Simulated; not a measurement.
Reaction (ligand exchange at the Si–Cl bond): `B[Si](C)(F)Cl` + NH₃ → `B[Si](C)(N)F` + HCl

Computed with an electronic-structure code on PBE0-D4/def2-TZVP structures; ΔE is electronic, products minus reactants. CBS: MP2 limit from def2 TZ/QZ plus the TZ coupled-cluster correction, frozen cores. This one scheme is used for every species. Functionals use def2-TZVPP. B3LYP here is the variant with VWN-RPA as its local correlation; programs differ in this. Each species was taken in one conformer, which may not be the lowest.

| level | ΔE (kcal/mol) | difference from CCSD(T)/CBS |
| --- | --- | --- |
| PBE-D4 | 11.6 | 1.0 |
| r2SCAN-D4 | 11.6 | 1.0 |
| PBE0-D4 | 11.4 | 0.8 |
| ωB97M-V | 10.7 | 0.1 |
| B2PLYP | 10.5 | -0.1 |
| PBE | 11.6 | 1.0 |
| r2SCAN | 11.7 | 1.1 |
| B3LYP | 10.5 | -0.1 |
| MP2/def2-TZVPP | 10.8 | 0.2 |
| SCS-MP2/def2-TZVPP | 10.3 | -0.3 |
| CCSD/def2-TZVPP | 9.6 | -1.0 |
| CCSD(T)/def2-TZVPP | 9.9 | -0.7 |
| HF/def2-QZVPP | 10.3 | -0.3 |
| MP2/def2-QZVPP | 11.2 | 0.6 |
| SCS-MP2/def2-QZVPP | 10.7 | 0.1 |
| MP2/CBS(def2) | 11.5 | 0.9 |
| CCSD(T)/CBS | 10.6 | 0 |

Largest T1 diagnostic among the species: 0.011.

CCSD(T)/CBS has its own doubt, a few kJ/mol and more with outer-core shells, so smaller differences from it don't rank the levels.

Wall times of runs on species here (2 to 12 atoms): B97M-V/def2-TZVPP single point (2 runs), 0.7 to 1.2 s each on 2 threads; CCSD(T)/def2-TZVPP single point (4 runs), 0.25 s to 3.2 min each on 2 to 4 threads. They ran on AMD EPYC 7R13 or Arm Neoverse V1 (where recorded). Some hosts were shared with other jobs. The program was a development build.
